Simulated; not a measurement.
All-electron atom: neutral palladium in [Kr] 4d10.

All-electron calculation, scalar-relativistic Kohn-Sham, PBE, spin-unpolarised, spherical densities, finite nucleus; Fermi nuclear charge, rms radius 4.5318 fm. Program: a radial shooting solver on a logarithmic mesh with Libxc functionals.

Energy parts (hartree):
part                        energy
total                  -5045.79436
kinetic                 5233.51869
electron-nucleus      -12192.86943
Hartree                 2057.46832
exchange-correlation    -143.91195

Orbitals (lengths in bohr, moments of r in powers of bohr; r(90%) holds 90 % of the orbital's charge):
orbital  occ.  eigenvalue (hartree)  r(90%)      <r^4>
1s          2             -888.0570  0.0571  4.883e-06
2s          2             -129.6569   0.214  0.0008750
2p          6             -116.2460   0.196  0.0006270
3s          2             -23.37397   0.559    0.04159
3p          6             -18.96514   0.570    0.04474
3d         10             -11.96211   0.567    0.04388
4s          2              -3.13573    1.38      1.569
4p          6              -1.88153    1.55      2.523
4d         10              -0.14875    2.66      28.37
5s          0              -0.12206    5.36      358.3

The highest occupied level is 4d at -4.048 eV. The electron density at the nucleus is 1.36e+05 e/bohr^3 (large components only). Summed over all electrons, <r^2> = 45.13 bohr^2, which gives a Langevin (diamagnetic) susceptibility term of -35.7 x 10^-6 cm^3/mol. The density falls to 0.001 e/bohr^3 at r = 4.08 bohr.

Time and hardware: the calculation behind this took 7.5 s on one thread (processor not recorded).
